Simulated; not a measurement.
A set of 12 reactions (redistribution), with CCSD(T)/CBS values in kJ/mol:

```json
{"reaction": "`[TeH]B1CS1` + `[NH2][AlH][SiH2]O` → `[NH2][AlH][SiH2][TeH]` + `OB1CS1`", "ΔE": "-43.8"}
{"reaction": "`[F][Ge][N]([SiH3])[SiH3]` + `CS[Si]Cl` → `C[S][Ge][F]` + `[SiH3]N([SiH3])[Si]Cl`", "ΔE": "-21.6"}
{"reaction": "`C[SiH](N)Cl` + `BC(C)C` → `C[SiH2]N` + `BC(C)(C)Cl`", "ΔE": "142.5"}
{"reaction": "`C[CH2][Al]([SiH3])[Cl]` + `[OH][Al]([Cl])[Cl]` → `[OH][Al]([SiH3])[Cl]` + `C[CH2][Al]([Cl])[Cl]`", "ΔE": "-16.2"}
{"reaction": "`[NH2][SbH2]` + `C[SiH]([SiH3])[SiH3]` → `C[SiH]([SiH3])[SbH2]` + `N[SiH3]`", "ΔE": "-106.0"}
{"reaction": "`[OH][Zr]([F])([F])[F]` + `C=C[Si](N)(Cl)O[SiH3]` → `[NH2][Zr]([F])([F])[F]` + `C=C[Si](O)(Cl)O[SiH3]`", "ΔE": "25.8"}
{"reaction": "`COB(C)F` + `[AlH2][CH]1O[SiH2][SiH2]1` → `CO[B](C)[AlH2]` + `FC1O[SiH2][SiH2]1`", "ΔE": "246.8"}
{"reaction": "`N[Si](N)(Cl)Cl` + `[O]=[W]([OH])([F])=[S]` → `N[Si](N)(F)Cl` + `[O]=[W]([OH])(=[S])[Cl]`", "ΔE": "-61.5"}
{"reaction": "`[AlH2][InH][Cl]` + `[CH3][GeH2][CH2]N` → `[CH3][GeH2][CH2][AlH2]` + `[NH2][InH][Cl]`", "ΔE": "-70.9"}
{"reaction": "`F[Si@H](Cl)[Si@@H](F)Cl` + `F[CH2][GeH3]` → `FC[SiH](F)Cl` + `F[SiH](Cl)[GeH3]`", "ΔE": "-44.6"}
{"reaction": "`B[SiH](F)Cl` + `NB([SiH3])C[SiH3]` → `BCB(N)[SiH3]` + `F[SiH]([SiH3])Cl`", "ΔE": "-27.5"}
{"reaction": "`[CH3][SnH2][SeH]` + `CCBB[SiH3]` → `CCB[SeH]` + `[CH3][SnH2][BH][SiH3]`", "ΔE": "-1.2"}
```

Calculated with an electronic-structure code (gas phase, PBE0-D4/def2-TZVP geometries, no zero-point term in ΔE). CCSD(T)/CBS is the MP2 limit (def2-TZVPP, def2-QZVPP) plus CCSD(T) − MP2 in def2-TZVPP, frozen cores. This one scheme is used for every species. Functionals use def2-TZVPP. B3LYP here is the variant with VWN-RPA as its local correlation; programs differ in this. def2 core potentials past Kr. For Ge, In, Sb, Se, Sn, Te, W, Zr outer-core shells are correlated without core-valence functions, which leaves a few kJ/mol of doubt a bond. Scalar relativity is left out up to krypton. Each species was taken in one conformer, which may not be the lowest. Close contacts that the SMILES don't draw, and that count in the energies: Cl···B 2.09 Å in `BC(C)(C)Cl`.

Task: Give the mean, mean absolute and largest difference (level minus CCSD(T)/CBS, kJ/mol) for: PBE-D4, PBE0-D4, B3LYP-D4, ωB97X-V, ωB97M-V, B2PLYP, B3LYP, MP2/def2-TZVPP, SCS-MP2/def2-TZVPP, CCSD/def2-TZVPP, CCSD(T)/def2-TZVPP, HF/CBS(def2), MP2/CBS(def2), CCSD/CBS(def2). (Estimate.)

Result: The calculation gave: 
| level | mean | mean absolute | largest |
| --- | --- | --- | --- |
| PBE-D4 | -0.6 | 10.3 | -22.7 |
| PBE0-D4 | 0.1 | 6.8 | 13.8 |
| B3LYP-D4 | 1.7 | 5.6 | 16.7 |
| ωB97X-V | 2.0 | 5.8 | 15.6 |
| ωB97M-V | 0.3 | 4.0 | 12.2 |
| B2PLYP | 1.0 | 2.4 | 9.5 |
| B3LYP | 2.2 | 7.0 | 21.7 |
| MP2/def2-TZVPP | -1.4 | 4.9 | 13.1 |
| SCS-MP2/def2-TZVPP | 0.4 | 2.9 | -8.3 |
| CCSD/def2-TZVPP | 1.0 | 2.3 | 8.8 |
| CCSD(T)/def2-TZVPP | -0.4 | 2.1 | -7.7 |
| HF/CBS(def2) | 6.0 | 8.8 | 29.7 |
| MP2/CBS(def2) | -1.0 | 5.0 | 14.7 |
| CCSD/CBS(def2) | 1.4 | 2.1 | 7.9 |

The largest T1 diagnostic in the set is 0.023, for `[O]=[W]([OH])([F])=[S]` (customary mark 0.02).

CCSD(T)/CBS is a level of theory with its own doubt, and the functionals carry their triple-zeta basis error, so these figures describe this set and don't rank the functionals.

Wall times of runs on species here (5 to 15 atoms): PBE-D4/def2-TZVPP single point (48 runs), 0.65 to 16 s each on 2 to 8 threads, plus one NVIDIA H100 GPU for 2 of the runs; B3LYP-D4/def2-TZVPP single point (48 runs), 0.85 to 14 s each on 2 to 8 threads, plus one NVIDIA H100 GPU for 2 of the runs; B97M-V/def2-TZVPP single point (32 runs), 2 to 17 s each on 2 to 8 threads; MP2/def2-QZVPP single point (46 runs), 4.6 to 61 s each on 2 to 8 threads, plus one NVIDIA H100 GPU for 2 of the runs; CCSD(T)/def2-QZVPP single point (2 runs), 13 to 49 s each on 2 to 4 threads, plus one NVIDIA H100 GPU for one of the runs; PBE0-D4/def2-TZVP vibrational analysis (32 runs), 15 s to 5.3 min each on 2 to 8 threads, plus one NVIDIA H100 GPU for one of the runs. They ran on various AMD EPYC, Arm Neoverse and Intel Xeon processors (where recorded). Some hosts and some GPUs were shared, so the times are rough. The program was a development build.
